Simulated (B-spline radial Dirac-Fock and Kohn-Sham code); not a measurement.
## Energy-loss ionisation edge M4 (3d3/2) of In

System: neutral indium, [Kr] 4d10 5s2 5p1. The computed values come from an atomic code on a B-spline grid: the first Born approximation with generalised oscillator strengths from a Dirac-Hartree-Slater potential (longitudinal and transverse terms; continuum final states only, so no white lines or fine structure). The edge is taken at 451.4 eV (tabulated value).

Edge shape dσ/dE in barn per eV:

| E − edge (eV) | 60 kV, 20 mrad | 80 kV, 5 mrad | 80 kV, 100 mrad |
| --- | --- | --- | --- |
| 1 | 4.38 | 1.36 | 7.42 |
| 3 | 4.42 | 1.33 | 8.22 |
| 6 | 4.93 | 1.46 | 9.63 |
| 10 | 7.09 | 2.15 | 12.8 |
| 15 | 14.6 | 4.61 | 21.9 |
| 20 | 30.1 | 9.68 | 40.5 |
| 30 | 73.6 | 23.7 | 93.0 |
| 40 | 102 | 32.5 | 128 |
| 50 | 108 | 34.0 | 137 |
| 65 | 99.0 | 30.5 | 128 |
| 80 | 88.4 | 26.7 | 116 |
| 100 | 77.3 | 22.8 | 104 |
| 125 | 65.9 | 18.9 | 91.4 |
| 150 | 56.7 | 15.7 | 80.9 |
| 200 | 42.8 | 11.2 | 65.1 |
| 250 | 32.7 | 8.12 | 52.9 |
| 300 | 25.3 | 5.96 | 43.6 |

For the first setting the maximum lies 50 eV above the edge, a delayed edge: the centrifugal barrier keeps slow electrons of high angular momentum away from the core. The intensity 300 eV above the edge is 23 % of the maximum.
